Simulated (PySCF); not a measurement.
Cost against size for one kind of job: GIAO PBE0/pcSseg-1 NMR shielding, non-relativistic, gas phase (PySCF 2.14.0, density-fitted response routines); work: shieldings, charges and field gradients. Hardware: one thread of an Arm Neoverse N1 (shared host). The host was shared with other jobs, so the times are rough. Peak memory is the resident size of the whole Python process, interpreter and libraries included.

```
                     species (SMILES)  atoms  electrons  basis functions  SCF cycles  wall time  peak memory
                         C=CCN[SiH2]N     16         56              159          14       37 s     0.72 GiB
            P[B@-]([PH3+])(Cl)/C=C\Cl     14         88              182          14       54 s     0.83 GiB
            C=C(Cl)[B@-](P)([PH3+])Cl     14         88              182          14       49 s     0.82 GiB
                  CO[Si@H](Cl)OC(C)=O     15         80              185          14       52 s     0.83 GiB
                    COCC(=O)O[SiH2]Cl     15         80              185          14       53 s     0.82 GiB
                C[C@H](CC=O)[O][GeH3]     17         82              193          12       62 s     0.79 GiB
                        CNB(N)NC(C)=S     18         70              193          14       52 s     0.85 GiB
                  CC(C)O[C](=O)[GeH3]     17         82              193          13       63 s     0.78 GiB
                        CSBCCC(F)(F)F     17         80              200          13          ?            ?
        CC#[C][Al@@H-]([AsH3+])[AsH]C     18        114              229          13    1.7 min      1.1 GiB
         C#CC(=C)C[B@@H-]([NH3+])CC=C     24         74              240          16    1.9 min      1.1 GiB
            C=C[Si@@H](BN(C)C)[SiH2]N     24         86              242          14          ?            ?
[CH3][GeH2][C@@H](C)[SiH2][GeH2][NH2]     22        118              249          11    2.2 min      1.2 GiB
```

Task: Estimate the withheld figures.

Result: `CSBCCC(F)(F)F`: 66 s, 0.87 GiB; `C=C[Si@@H](BN(C)C)[SiH2]N`: 1.8 min, 1.1 GiB.

Task: Which species took longest, and how many times the shortest run?

Result: `[CH3][GeH2][C@@H](C)[SiH2][GeH2][NH2]`, at 2.2 min: about 3.6 times the shortest (37 s).
